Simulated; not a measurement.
Results of a calculation; reference values are marked as such.
Mg X, configuration [He] 2s1 (the NIST ground configuration).

Level of theory: non-relativistic Kohn-Sham, exchange-only B88, spin-polarised, spherical densities, point nucleus; open shells are filled with parallel spins first (a radial shooting solver on a logarithmic mesh with Libxc functionals).

Energy parts (hartree):
| part | energy |
|---|---|
| total | -150.05236 |
| kinetic | 150.05236 |
| electron-nucleus | -311.68564 |
| Hartree | 19.82910 |
| exchange | -8.24816 |

Orbitals (lengths in bohr, moments of r in powers of bohr):
orbital  occ.  eigenvalue (hartree)     <r>
1s up       1             -59.82984  0.1297
1s down     1             -59.72923  0.1296
2s up       1             -12.88552  0.5578

The highest occupied level is 2s up at -350.63 eV. The spin density at the nucleus is 53.84 e/bohr^3 (1s 0.33, 2s 53.51), a Fermi contact field of 2.82e+03 T. Spin moment in Bohr magnetons: 1. Summed over all electrons, <r^2> = 0.4084 bohr^2, which gives a Langevin (diamagnetic) susceptibility term of -0.323 x 10^-6 cm^3/mol. The density falls to 0.001 e/bohr^3 at r = 1.36 bohr.

The run behind this took 0.07 s of wall time on one thread (processor not recorded).
